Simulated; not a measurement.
Basis-set extrapolation for `OCC[SiH2]Cl` (PBE0-D4/def2-TZVP geometry, frozen core). Multiplicity 1, RHF reference.

```
                      def2-TZVPP   def2-QZVPP
                 HF  -903.245458  -903.274719
    MP2 correlation    -0.901932    -0.973134
CCSD(T) correlation    -0.993892      not run
```

Energies in hartree. Use E(X) = E(∞) + A·exp(−7.88·√X) for Hartree–Fock and E(X) = E(∞) + B·X^(−2.97) for correlation, with X = 3 and 4, and add CCSD(T) minus MP2 of the smaller set to the MP2 limit.

Problem. What is the CCSD(T) energy at the basis-set limit?

Solution. HF limit: -903.274719 + (-0.029261) × 0.13774 = -903.27875. MP2 limit: -0.973134 + (-0.071202) × 0.74074 = -1.02588. Higher-order term: -0.993892 − (-0.901932) = -0.09196. Total: -904.39659 hartree, 412.8 kJ/mol below CCSD(T)/def2-TZVPP.

Wall-clock times of runs on this molecule (12 atoms): PBE0-D4/def2-TZVPP single point, 3.6 s; CCSD(T)/def2-TZVPP single point, 3.7 min. They ran on 4 threads of Arm Neoverse V1. The hosts were shared, so the times are rough. The program was a development build.
